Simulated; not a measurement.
Program: an electronic-structure code.

input.yaml

```yaml
crystal:
  lattice:
    - [8.1, 0.0, 0.0]
    - [0.0, 8.1, 0.0]
    - [0.0, 0.0, 8.1]
  atoms:
    - { symbol: Al, position: [0.49067201, -0.0094523, 0.00921813] }
    - { symbol: Al, position: [0.75889694, 0.25875734, 0.00895088] }
    - { symbol: Al, position: [0.74932324, 0.00026098, 0.24904731] }
    - { symbol: Al, position: [-0.00104034, 0.00025498, -0.00059827] }
    - { symbol: Al, position: [0.25074575, 0.24913053, -0.00061327] }
    - { symbol: Al, position: [0.50041986, 0.49878064, -0.000576] }
    - { symbol: Al, position: [0.7492875, 0.75057732, -0.00064015] }
    - { symbol: Al, position: [0.24753783, -0.00093549, 0.25232611] }
    - { symbol: Al, position: [0.50044078, 0.24914663, 0.24908481] }
    - { symbol: Al, position: [0.7505456, 0.50200913, 0.25223551] }
    - { symbol: Al, position: [0.50046474, 0.0002779, 0.50090522] }
    - { symbol: Al, position: [0.74932279, 0.24913905, 0.50081904] }
    - { symbol: Al, position: [0.75912437, -0.00941202, 0.74076386] }
    - { symbol: Al, position: [0.00217299, 0.50201234, 0.00060809] }
    - { symbol: Al, position: [0.24755254, 0.74738264, 0.00063869] }
    - { symbol: Al, position: [0.00216578, 0.25038856, 0.25223146] }
    - { symbol: Al, position: [0.24989436, 0.49968646, 0.24994384] }
    - { symbol: Al, position: [0.49922681, 0.74737781, 0.2523162] }
    - { symbol: Al, position: [0.00225286, -0.00093143, 0.49761249] }
    - { symbol: Al, position: [0.24759781, 0.25040238, 0.49766482] }
    - { symbol: Al, position: [0.49924413, 0.50205139, 0.49765336] }
    - { symbol: Al, position: [0.75057252, 0.74739315, 0.49763002] }
    - { symbol: Al, position: [0.25081905, 0.00028472, 0.75054435] }
    - { symbol: Al, position: [0.49083145, 0.25886572, 0.74088319] }
    - { symbol: Al, position: [0.7493535, 0.49879353, 0.75049089] }
    - { symbol: Al, position: [-0.00013529, 0.74971273, 0.24993616] }
    - { symbol: Al, position: [-0.00012635, 0.4996876, 0.49996494] }
    - { symbol: Al, position: [0.24991225, 0.74972256, 0.49998434] }
    - { symbol: Al, position: [-0.00098994, 0.24915462, 0.75050591] }
    - { symbol: Al, position: [0.24759024, 0.5020474, 0.7493073] }
    - { symbol: Al, position: [0.50049152, 0.75061318, 0.75056425] }
    - { symbol: Al, position: [0.0022391, 0.74738927, 0.74929389] }
    - { symbol: H, position: [0.62475509, 0.12435668, 0.87492965] }
basis:
  ecutwfc: 420.0
kpoints:
  mp_grid: { grid: [3, 3, 3] }
hamiltonian:
  xc: pbe
  dispersion: d3bj
scf:
  occupations: { method: gaussian, width: 0.15 }
  lower_state_search: "off"
  max_iter: 3
neb:
  images: 5
  f_tol: 0.05
  initial_path: idpp
  max_iterations: 8
  optimiser: fire
  spring: 2.0
  final_atoms:
    - { symbol: Al, position: [0.50917461, -0.0093336, 0.00911385] }
    - { symbol: Al, position: [0.74912905, 0.24922193, -0.00063705] }
    - { symbol: Al, position: [0.7523397, -0.00086068, 0.25227008] }
    - { symbol: Al, position: [0.00090757, 0.00034419, -0.00064335] }
    - { symbol: Al, position: [0.2409649, 0.25886516, 0.00897683] }
    - { symbol: Al, position: [0.49945938, 0.49887929, -0.0006198] }
    - { symbol: Al, position: [0.75233075, 0.74746799, 0.00059984] }
    - { symbol: Al, position: [0.25056166, 0.00033851, 0.24900383] }
    - { symbol: Al, position: [0.49944898, 0.24922874, 0.24904188] }
    - { symbol: Al, position: [0.74999187, 0.4997658, 0.24991005] }
    - { symbol: Al, position: [0.49942547, 0.0003547, 0.50083738] }
    - { symbol: Al, position: [0.75230363, 0.25046715, 0.49762615] }
    - { symbol: Al, position: [0.74907498, 0.00034862, 0.75049217] }
    - { symbol: Al, position: [-0.00228797, 0.50209399, 0.00058335] }
    - { symbol: Al, position: [0.25058764, 0.75066578, -0.00066357] }
    - { symbol: Al, position: [-0.00228648, 0.25046075, 0.25221714] }
    - { symbol: Al, position: [0.24935044, 0.50209619, 0.25222082] }
    - { symbol: Al, position: [0.50066884, 0.74746685, 0.25226225] }
    - { symbol: Al, position: [-0.00234949, -0.00086523, 0.49758001] }
    - { symbol: Al, position: [0.25056922, 0.24921375, 0.50079551] }
    - { symbol: Al, position: [0.50065867, 0.50211195, 0.49762354] }
    - { symbol: Al, position: [0.74997949, 0.74979853, 0.49994423] }
    - { symbol: Al, position: [0.24078619, -0.00937574, 0.74072659] }
    - { symbol: Al, position: [0.50908765, 0.25891541, 0.74085547] }
    - { symbol: Al, position: [0.75230891, 0.50211464, 0.74927478] }
    - { symbol: Al, position: [2.177e-05, 0.74979416, 0.2499022] }
    - { symbol: Al, position: [1.574e-05, 0.49976405, 0.49993376] }
    - { symbol: Al, position: [0.24932958, 0.74745576, 0.49758682] }
    - { symbol: Al, position: [0.00088167, 0.24922089, 0.75048247] }
    - { symbol: Al, position: [0.25054596, 0.49886717, 0.75046642] }
    - { symbol: Al, position: [0.49941234, 0.75068174, 0.75051139] }
    - { symbol: Al, position: [-0.00234433, 0.74745412, 0.74926016] }
    - { symbol: H, position: [0.3749902, 0.12452971, 0.87483194] }
  order_check: true
```

Launched with:

```bash
$ dft run input.yaml --threads 4 --pin off --max-ram 10240MiB --backend cpu --events-out ev --progress --plain --runs-dir out
```

Q: What does the program answer?

A: The calculation stopped without meeting its thresholds.

```
[...]
Error: did not converge after 3 iterations: dr2 = 1.30e-5 (threshold 1.00e-7), under the density mixer `msr1`, which `scf.mixing.algorithm: auto` chose by the deck's other keys (type `scf.mixing.algorithm: msr1` to keep it); raise `scf.max_iter`, which need not help a stalled SCF, or adjust the mixing (`scf.mixing`) or, under a smearing, its width (`scf.occupations.width`, in either direction: another width is another result); this run sums exchange and correlation on more points than the dense …
```

The run behind this (33 atoms in its input, 3 SCF iterations) lasted 7 s of wall time on 4 threads of Intel Xeon Platinum 8375C (Ice Lake), with a peak memory of 1.4 GiB. The host was shared, so the time is rough. The program was a development build.
